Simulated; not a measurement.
The numbers below are computed, except where a source is named.
Question: Pa77+, configuration [Ne] 3s2 3p2. Level of theory: Dirac Kohn-Sham, PBEsol, spin-unpolarised, spherical densities, point nucleus; open shells fill j = l - 1/2 first (a radial shooting solver on a logarithmic mesh with Libxc functionals). Some entries of the table are withheld. Estimate them.

| orbital | occ. | eigenvalue (hartree) | r(max) (bohr) |
|---|---|---|---|
| 1s1/2 | 2 | -4411.933 | 0.008272 |
| 2s1/2 | 2 | (1) | (2) |
| 2p1/2 | 2 | (3) | 0.03510 |
| 2p3/2 | 4 | (4) | 0.04376 |
| 3s1/2 | 2 | -414.8831 | (5) |
| 3p1/2 | 2 | (6) | 0.1226 |
| 3p3/2 | 0 | (7) | 0.1377 |
| 3d3/2 | 0 | -358.3194 | 0.1040 |
| 3d5/2 | 0 | -350.0969 | 0.1080 |
| 4s1/2 | 0 | -220.7928 | 0.2652 |

Answer: 
(1) 2s1/2 eigenvalue (hartree): -1027.223
(2) 2s1/2 r(max) (bohr): 0.04908
(3) 2p1/2 eigenvalue (hartree): -1002.761
(4) 2p3/2 eigenvalue (hartree): -866.3555
(5) 3s1/2 r(max) (bohr): 0.1331
(6) 3p1/2 eigenvalue (hartree): -406.0427
(7) 3p3/2 eigenvalue (hartree): -368.8779

Cost: the calculation behind this took 0.07 s of wall time on one thread (processor not recorded).
